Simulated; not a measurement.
Reactions of H8N2OSi2 (`N[SiH2]O[SiH2]N`).

Gas-phase electronic energies from the program, PBE0-D4/def2-TZVP geometries. CBS: MP2 limit from def2 TZ/QZ plus the TZ coupled-cluster correction, frozen cores. This one scheme is used for every species, atoms too. Functionals use def2-TZVPP. No spin–orbit coupling; open shells (•) take unrestricted orbitals. Spin–orbit coupling would lower the free atoms: a little for Cl. Bonds to Ge, Se are less sure, by a few kJ/mol each and by 10 to 20 or more in all where they break to atoms, as the def2 sets lack core-valence functions. Scalar relativity is left out up to krypton. Each species was taken in one conformer, which may not be the lowest.

```csv
reaction,PBE0-D4 (kJ/mol),CCSD/CBS(def2) (kJ/mol),ωB97X-V (kJ/mol)
`N[SiH2]O[SiH2]N` + `N[Si@@H](Cl)[C@H](O)F` → `N[SiH2]C(O)F` + `N[SiH2]O[SiH](N)Cl`,-15,-9,-13
`N[SiH2]O[SiH2]N` + `CC(N)=S` → `C[SiH2]O[SiH2]N` + `NC(N)=S`,28,42,32
`N[SiH2]O[SiH2]N` → `N[SiH2][SiH](N)O`,125,148,139
`N[SiH2]O[SiH2]N` + `C[CH2][AlH][SeH]` → `N[SiH2][AlH][SeH]` + `CCO[SiH2]N`,185,207,195
`N[SiH2]O[SiH2]N` + `O=[C](O)[GeH3]` → `N[SiH2]C(=O)O` + `N[SiH2][O][GeH3]`,76,80,75
`N[SiH2]O[SiH2]N` + `C[C]1(F)[CH2][GeH2]1` → `N[SiH2]O[SiH](N)F` + `C[CH]1[CH2][GeH2]1`,-238,-253,-237
`N[SiH2]O[SiH2]N` + `N[SiH](F)[Si](N)(Cl)Cl` → `N[SiH2][Si](N)(Cl)Cl` + `N[SiH2]O[SiH](N)F`,-15,-14,-13
`N[SiH2]O[SiH2]N` + Cl• → `N[SiH]O[SiH2]N`• + HCl,-48,-25,-30
`N[SiH2]O[SiH2]N` + `CN[SiH](N)O` → `N[SiH2]N[SiH](N)O` + `CO[SiH2]N`,51,61,55
`N[SiH2]O[SiH2]N` + `N[SiH2][CH2][GeH3]` → `N[SiH2]C[SiH2]N` + `N[SiH2][O][GeH3]`,64,74,65
```

Problem. Give the CCSD(T)/CBS values in the same order. (Best estimate.)

Solution. The program gave: -12, 42, 143, 205, 79, -252, -15, -32, 57, 72 kJ/mol.

Largest T1 diagnostic: 0.016, for `CC(N)=S`.

Wall-clock times of runs on species here (2 to 15 atoms): PBE0-D4/def2-TZVPP single point (26 runs), 0.2 to 9.5 s each on 2 to 4 threads, plus one NVIDIA H100 GPU for 7 of the runs; PBE0-D4/def2-TZVP vibrational analysis (7 runs), 1.5 s to 3.9 min each on 2 to 4 threads. They ran on various AMD EPYC and Arm Neoverse processors (where recorded). Some hosts and some GPUs were shared with other jobs. The program was a development build.
